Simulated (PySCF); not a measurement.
# Frontier levels across methods

CH₇ClGeSi.
Z-matrix (Å and degrees, PBE0-D3(BJ)/def2-SVP geometry), rows numbered from 1:
```
Cl
C   1  1.7928
Si  2  1.8988  1  109.48
Ge  3  2.3808  2  108.94  1   -53.18
H   2  1.0997  1  107.86  3   122.31
H   2  1.0997  1  107.70  3  -121.15
H   3  1.4983  2  108.29  1  -173.81
H   3  1.4939  2  109.14  1    68.04
H   4  1.5413  3  110.31  2  -164.03
H   4  1.5410  3  109.52  2   -45.07
H   4  1.5370  3  111.28  2    75.33
```

Basis pcSseg-2 throughout (PySCF), one geometry. One conformer (not necessarily the lowest) at the PBE0-D3(BJ)/def2-SVP geometry, without solvent, vibrations or thermal averaging. The calculation is non-relativistic, for germanium too.

Problem. How do the orbital energies, the gap and the dipole change with the method?

Solution. 
```tsv
method	kind	HOMO (eV)	LUMO (eV)	gap (eV)	μ (D)	SCF cycles
BLYP	GGA	-6.75	-1.06	5.69	1.58	12
OPBE	GGA	-6.87	-1.04	5.83	1.53	12
B97-D	GGA	-6.88	-1.06	5.82	1.61	12
PBE	GGA	-6.88	-1.17	5.71	1.55	12
KT2	GGA	-6.97	-1.28	5.70	1.59	12
BP86	GGA	-6.98	-1.20	5.78	1.58	12
LDA	LDA	-6.99	-1.35	5.65	1.59	12
KT3	GGA	-6.99	-1.24	5.75	1.57	12
B97-2	global hybrid	-7.93	-0.32	7.61	1.65	11
B3LYP	global hybrid	-7.95	-0.54	7.41	1.66	11
PBE0	global hybrid	-8.17	-0.31	7.86	1.65	11
mPW1PW91	global hybrid	-8.20	-0.32	7.88	1.65	11
BHandHLYP	global hybrid	-9.25	0.48	9.73	1.77	10
CAM-B3LYP	range-separated hybrid	-9.49	0.62	10.11	1.72	11
wB97X-D	range-separated hybrid	-10.00	1.41	11.41	1.71	12
LC-wPBE	range-separated hybrid	-10.82	1.75	12.58	1.72	12
HF	Hartree–Fock	-10.87	2.38	13.24	1.91	11
```

The HOMO spans 4.12 eV, from BLYP down to HF, and the gap runs from 5.65 eV (LDA) to 13.24 eV (HF). Over the methods BLYP (0 %), OPBE (0 %), B97-D (0 %), PBE (0 %), KT2 (0 %), BP86 (0 %), LDA (0 %), KT3 (0 %), B97-2 (21 %), B3LYP (20 %), PBE0 (25 %), mPW1PW91 (25 %), BHandHLYP (50 %), HF (100 %), a straight line through the gap against the share of exact exchange rises by 0.76 eV for each 10 % (correlation coefficient 0.998). The dipole ranges from 1.53 D (OPBE) to 1.91 D (HF). This basis has no diffuse functions.

Timing: 17 timed runs behind this (inputs of 11 atoms) took 24 to 60 s of wall time each (median 44 s), on one thread of Arm Neoverse V1. Of these: HF/pcSseg-2 NMR shielding, 24 s; PBE0/pcSseg-2 NMR shielding, 34 s; LDA/pcSseg-2 NMR shielding, 39 s; OPBE/pcSseg-2 NMR shielding, 44 s; BP86/pcSseg-2 NMR shielding, 44 s; LC-wPBE/pcSseg-2 NMR shielding, 60 s. The times give a sense of scale, and aren't a controlled comparison. The hosts were shared with other jobs, which can slow a run.
